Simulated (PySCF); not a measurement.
Match each property card to its molecule.

Structures:
1. `CC(C)OC1=CC=C[SiH2]1`
2. `C=CP(C)C#CC`
3. `SC1CCCC1`
4. `[O+]#CCB(F)F`
5. `[NH2][Cu]<-[NH3]`
6. `[H][Zr]([H])([O]C)[O]C`

Card P (geometry PBE0-D3(BJ)/def2-SVP):
- Rotational constants A, B, C: 8.639, 2.103, 1.710 GHz
- Static isotropic polarisability (PBE0/def2-SVPD): 34.0 au
- HOMO energy (PBE0/def2-SVPD): -17.07 eV
- Lowest singlet excitation (TDDFT PBE0/def2-SVPD): 7.14 eV (174 nm, f = 0.000)
- Point group: Cs

Card Q (geometry PBE0-D3(BJ)/def2-SVP):
* Rotational constants A, B, C: 111.976, 3.966, 3.941 GHz
* Static isotropic polarisability (PBE0/def2-SVPD): 50.0 au
* Point group: Cs
* Largest of the computed one-bond spin–spin couplings (means over like bonds) (PBE/pcJ-1 (pcSseg-1 on Cu)): 15N–1H -62.3 (×3), 15N–1H -47.3 (×2) Hz
* Strongest line among the 15 lowest singlet transitions (TDDFT PBE0/def2-SVPD): S10 at 5.40 eV (230 nm, f = 0.103)
* Lowest singlet excitation (TDDFT PBE0/def2-SVPD): 3.37 eV (367 nm, f = 0.033)

Card R (geometry PBE0-D3(BJ)/def2-SVP):
- Rotational constants A, B, C: 2.988, 0.814, 0.731 GHz
- Static isotropic polarisability (CAM-B3LYP/def2-SVPD): 113.9 au
- Strongest line among the 10 lowest singlet transitions (TDDFT CAM-B3LYP/def2-SVPD): S1 at 3.89 eV (319 nm, f = 0.098)
- Lowest triplet excitation (Tamm–Dancoff) (TDA CAM-B3LYP/def2-SVPD): 2.37 eV
- Point group: C1
- 13C chemical shifts (computed TMS as zero) by class (GIAO PBE/pcSseg-1): 174.0 (1 C), 157.7 (1 C), 121.8 (1 C), 108.3 (1 C), 83.8 (1 C), 24.0 (2 C) ppm
- Isotropic shieldings of nuclei other than C and H, by class (GIAO PBE/pcSseg-1): 130 (1 O), 402 (1 Si) ppm

Card S (geometry PBE0-D3(BJ)/def2-SVP):
- Rotational constants A, B, C: 4.597, 2.215, 2.008 GHz
- Static isotropic polarisability (CAM-B3LYP/def2-SVPD): 77.6 au
- Vertical ionisation energy (ΔSCF CAM-B3LYP/def2-SVPD): 9.01 eV
- HOMO energy (CAM-B3LYP/def2-SVPD): -8.07 eV
- Dipole moment (CAM-B3LYP/def2-SVPD): 1.91 D

Card T (geometry PBE0-D3(BJ)/def2-SVP):
* Rotational constants A, B, C: 3.956, 1.087, 0.959 GHz
* Static isotropic polarisability (CAM-B3LYP/def2-SVPD): 102.4 au
* HOMO energy (CAM-B3LYP/def2-SVPD): -7.47 eV
* 13C chemical shifts (computed TMS as zero) by class (GIAO PBE/pcSseg-1): 148.2 (1 C), 122.2 (1 C), 107.6 (1 C), 80.0 (1 C), 12.3 (1 C), 6.4 (1 C) ppm
* Vertical ionisation energy (ΔSCF CAM-B3LYP/def2-SVPD): 8.14 eV

Card U (geometry PBE0-D3(BJ)/def2-SVP):
- Rotational constants A, B, C: 4.494, 1.623, 1.240 GHz
- Static isotropic polarisability (PBE0/def2-SVPD): 84.7 au
- HOMO energy (PBE0/def2-SVPD): -7.44 eV
- Dipole moment (PBE0/def2-SVPD): 3.08 D
- Lowest triplet excitation (Tamm–Dancoff) (TDA PBE0/def2-SVPD): 3.94 eV

All species are isolated and taken at one optimised geometry (atoms past krypton carry core potentials, spin–orbit coupling is left out). Electronic properties by PySCF. NMR classes are plain means over equivalent atoms (diastereotopic ones count apart unless rotation or inversion swaps them), as if these changed places fast.

Which card belongs to which structure?

P = 4, Q = 5, R = 1, S = 3, T = 2, U = 6. What ties each card to its structure:
- 1 (card R), C7H12OSi, monoisotopic mass 140.1 u, 9 heavy atoms: 7 C in 6 classes; the least shielded carbon (174.0 ppm) is a vinylic carbon bearing oxygen; an asymmetric top with C = 0.731 GHz, the lowest such constant on the cards; polarisability 113.9 au for 76 electrons.
- 2 (card T), C6H9P, monoisotopic mass 112.0 u, 7 heavy atoms: 6 C in 6 classes; the least shielded carbon (148.2 ppm) is an alkene CH carbon; an asymmetric top with C = 0.959 GHz; polarisability 102.4 au for 60 electrons.
- 3 (card S), C5H10S, monoisotopic mass 102.1 u, 6 heavy atoms: an asymmetric top with C = 2.008 GHz; polarisability 77.6 au for 56 electrons; dipole 1.91 D.
- 4 (card P), [C2H2BF2O]+, monoisotopic mass 91.0 u, 6 heavy atoms: a HOMO at -17.07 eV for the only species of charge +1; an asymmetric top with C = 1.710 GHz; polarisability 34.0 au for 44 electrons.
- 5 (card Q), CuH5N2, monoisotopic mass 96.0 u, 3 heavy atoms: an asymmetric top with C = 3.941 GHz, the highest such constant on the cards; polarisability 50.0 au for 48 electrons.
- 6 (card U), C2H8O2Zr, monoisotopic mass 154.0 u, 5 heavy atoms: an asymmetric top with C = 1.240 GHz; polarisability 84.7 au for 76 electrons; dipole 3.08 D.

Wall-clock times: PBE/pcJ-1 Cu:pcSseg-1 indirect spin-spin coupling (8 atoms), 14 s; PBE/pcSseg-1 NMR shielding (2 runs, 16 to 21 atoms), 36 to 47 s each; PBE0-D3(BJ)/def2-SVP geometry optimisation (6 runs, 8 to 21 atoms), 16 s to 6 min each; TDDFT PBE0/def2-SVPD (3 runs, 8 to 13 atoms), 8.4 s to 3 min each; TDDFT CAM-B3LYP/def2-SVPD (3 runs, 16 to 21 atoms), 57 s to 2.4 min each. They ran on one thread of AMD EPYC or AMD EPYC 9R45 (where recorded). This isn't a like-for-like benchmark. Some hosts were shared with other jobs.
